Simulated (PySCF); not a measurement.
Members of one series of related molecules.

All values: PBE0/def2-SVPD (PySCF) at GFN2-xTB geometries, gas phase, one conformer each. Core orbitals are frozen in the response; Δα² is half the sum of the squared differences of the principal polarisabilities.

Problem. Rank by HOMO–LUMO gap, highest first.
A. `[SiH3]O[SiH2]OCCS`
B. `O[SiH2]OCCS`
C. `CS[SiH2]OCCS`
D. `CO[SiH2]SCCS`
E. `CO[SiH2]OC[SiH2]S`

Solution. E (7.08 eV), B (6.96 eV), D (6.75 eV), A (6.62 eV), C (6.49 eV).

Problem. Rank by mean static polarisability, highest first.
A. `SC1CO[SiH2]OC1`
B. `O[SiH2]OCCS`
C. `CO[SiH2]OC[SiH2]S`
D. `[SiH3]O[SiH2]OCCS`
E. `CO[SiH2]SCCS`
F. `CO[Si@H]1OCCS1`

Solution. E (16.31 Å³), C (15.62 Å³), D (15.07 Å³), F (12.55 Å³), A (12.31 Å³), B (11.61 Å³).

Problem. Rank by polarisability anisotropy Δα, highest first.
A. `[CH3:1][S:2][SiH2:3][O:4][CH2:5][CH2:6][SH:7]` with C1–S2–Si3–O4 -173°, S2–Si3–O4–C5 -47°, Si3–O4–C5–C6 165°, O4–C5–C6–S7 66°, C5–C6–S7–H -54°
B. `[CH3:1][O:2][Si@H:3]1[O:4][CH2:5][CH2:6][S:7]1` with C1–O2–Si3–O4 152°, O2–Si3–O4–C5 141°, Si3–O4–C5–C6 -42°, O4–C5–C6–S7 44°, C5–C6–S7–Si3 -25°
C. `[CH3:1][O:2][SiH2:3][O:4][CH2:5][SiH2:6][SH:7]` with C1–O2–Si3–O4 -179°, O2–Si3–O4–C5 177°, Si3–O4–C5–Si6 80°, O4–C5–Si6–S7 174°, C5–Si6–S7–H -46°
D. `[SH:1][CH:2]1[CH2:3][O:4][SiH2:5][O:6][CH2:7]1` with H–S1–C2–C3 -63°, S1–C2–C3–O4 70°, C2–C3–O4–Si5 39°, C3–O4–Si5–O6 -20°, O4–Si5–O6–C7 20°
E. `[SH:1][CH2:2][C@@H:3]1[CH2:4][O:5][SiH2:6][O:7]1` with H–S1–C2–C3 -48°, S1–C2–C3–C4 180°, C2–C3–C4–O5 -96°, C3–C4–O5–Si6 -19°, C4–O5–Si6–O7 7°, O5–Si6–O7–C3 9°
F. `[OH:1][SiH2:2][O:3][CH2:4][CH2:5][SH:6]` with H–O1–Si2–O3 34°, O1–Si2–O3–C4 178°, Si2–O3–C4–C5 -178°, O3–C4–C5–S6 66°, C4–C5–S6–H -49°

Solution. C (6.68 Å³), A (6.32 Å³), B (3.63 Å³), E (2.80 Å³), F (2.36 Å³), D (1.92 Å³).

All values together:

| SMILES | formula | μ (D) | HOMO (eV) | LUMO (eV) | α (Å³) | Δα (Å³) | electrons | α per electron (Å³) |
| --- | --- | --- | --- | --- | --- | --- | --- | --- |
| [SiH3]O[SiH2]OCCS | C2H10O2SSi2 | 2.23 | -6.79 | -0.17 | 15.07 | 3.39 | 82 | 0.184 |
| SC[C@@H]1CO[SiH2]O1 | C3H8O2SSi | 1.61 | -6.80 | 0.04 | 12.42 | 2.80 | 72 | 0.173 |
| CS[SiH2]OCCS | C3H10OS2Si | 2.46 | -6.81 | -0.32 | 16.20 | 6.32 | 82 | 0.198 |
| O[SiH2]OCCS | C2H8O2SSi | 2.28 | -6.84 | 0.11 | 11.61 | 2.36 | 66 | 0.176 |
| CO[SiH2]OC[SiH2]S | C2H10O2SSi2 | 1.72 | -7.31 | -0.22 | 15.62 | 6.68 | 82 | 0.191 |
| CO[Si@H]1OCCS1 | C3H8O2SSi | 0.46 | -6.87 | -0.03 | 12.55 | 3.63 | 72 | 0.174 |
| SC1CO[SiH2]OC1 | C3H8O2SSi | 2.04 | -6.97 | 0.11 | 12.31 | 1.92 | 72 | 0.171 |
| CO[SiH2]SCCS | C3H10OS2Si | 3.52 | -6.81 | -0.06 | 16.31 | 6.35 | 82 | 0.199 |

Conformers: `[SiH3:1][O:2][SiH2:3][O:4][CH2:5][CH2:6][SH:7]` with Si1–O2–Si3–O4 10°, O2–Si3–O4–C5 35°, Si3–O4–C5–C6 -126°, O4–C5–C6–S7 -64°, C5–C6–S7–H 49°; `[SH:1][CH2:2][C@@H:3]1[CH2:4][O:5][SiH2:6][O:7]1` with H–S1–C2–C3 -48°, S1–C2–C3–C4 180°, C2–C3–C4–O5 -96°, C3–C4–O5–Si6 -19°, C4–O5–Si6–O7 7°, O5–Si6–O7–C3 9°; `[CH3:1][S:2][SiH2:3][O:4][CH2:5][CH2:6][SH:7]` with C1–S2–Si3–O4 -173°, S2–Si3–O4–C5 -47°, Si3–O4–C5–C6 165°, O4–C5–C6–S7 66°, C5–C6–S7–H -54°; `[OH:1][SiH2:2][O:3][CH2:4][CH2:5][SH:6]` with H–O1–Si2–O3 34°, O1–Si2–O3–C4 178°, Si2–O3–C4–C5 -178°, O3–C4–C5–S6 66°, C4–C5–S6–H -49°; `[CH3:1][O:2][SiH2:3][O:4][CH2:5][SiH2:6][SH:7]` with C1–O2–Si3–O4 -179°, O2–Si3–O4–C5 177°, Si3–O4–C5–Si6 80°, O4–C5–Si6–S7 174°, C5–Si6–S7–H -46°; `[CH3:1][O:2][Si@H:3]1[O:4][CH2:5][CH2:6][S:7]1` with C1–O2–Si3–O4 152°, O2–Si3–O4–C5 141°, Si3–O4–C5–C6 -42°, O4–C5–C6–S7 44°, C5–C6–S7–Si3 -25°; `[SH:1][CH:2]1[CH2:3][O:4][SiH2:5][O:6][CH2:7]1` with H–S1–C2–C3 -63°, S1–C2–C3–O4 70°, C2–C3–O4–Si5 39°, C3–O4–Si5–O6 -20°, O4–Si5–O6–C7 20°; `[CH3:1][O:2][SiH2:3][S:4][CH2:5][CH2:6][SH:7]` with C1–O2–Si3–S4 -179°, O2–Si3–S4–C5 -48°, Si3–S4–C5–C6 -178°, S4–C5–C6–S7 71°, C5–C6–S7–H -59°.

Problem. How closely does the mean polarisability follow the number of electrons in this set?

Solution. The correlation coefficient is 0.97; α per electron runs from 0.171 to 0.199 Å³.

Timing: 8 timed runs behind this (TDDFT PBE0/def2-SVPD; inputs of 14 to 17 atoms) needed 32 s to 1.9 min of wall time each (median 53 s), on one thread of Arm Neoverse N1 or Arm Neoverse V1. The hosts were shared with other jobs, which can slow a run.
